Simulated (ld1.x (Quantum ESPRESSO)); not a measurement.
**Building the RRKJ potential for platinum (PBE, scalar-relativistic).**

ld1.x (Quantum ESPRESSO) 7.5 input, shortened:

```
&input
   title='Pt', zed=78., rel=1, dft='PBE', iswitch=3,
   config='[Xe] 4f14 5d9 6s0 6p0'
 /
 &inputp
   pseudotype=2, tm=.false., lloc=-1, rcloc=1.50,
   nlcc=.true., rcore=1.55
 /
3
6S  1  0   0.00   0.00  2.20  2.20  0.0
5P  2  1   6.00   0.00  1.60  1.60  0.0
5D  3  2   9.00   0.00  2.30  2.30  0.0
 &test
   configts(1)='5p6 5d9 6s0 6p0'
 /
```

All-electron outer shells of the reference configuration (PBE, scalar-relativistic, ld1.x):

| shell | level (eV) | outermost node (bohr) | outermost maximum (bohr) |
| --- | --- | --- | --- |
| 4f | -78.27 | – | 0.38 |
| 5p | -64.30 | 0.53 | 0.98 |
| 5d | -14.30 | 0.57 | 1.26 |
| 6s | -12.88 | 1.14 | 2.30 |
| 6p | -6.66 | 1.35 | 3.10 |

(1) Is a potential produced?

Results:

(1) No. ld1.x (Quantum ESPRESSO) 7.5 stopped with "compute_phi: phi has nodes before r_c": the RRKJ expansion in Bessel functions gave a pseudo-wave with a node inside its radius. Before that it printed "This function has    1 nodes for 0 < r <    2.211".

The calculation behind this lasted 0.13 s of wall time on one thread (processor not recorded).
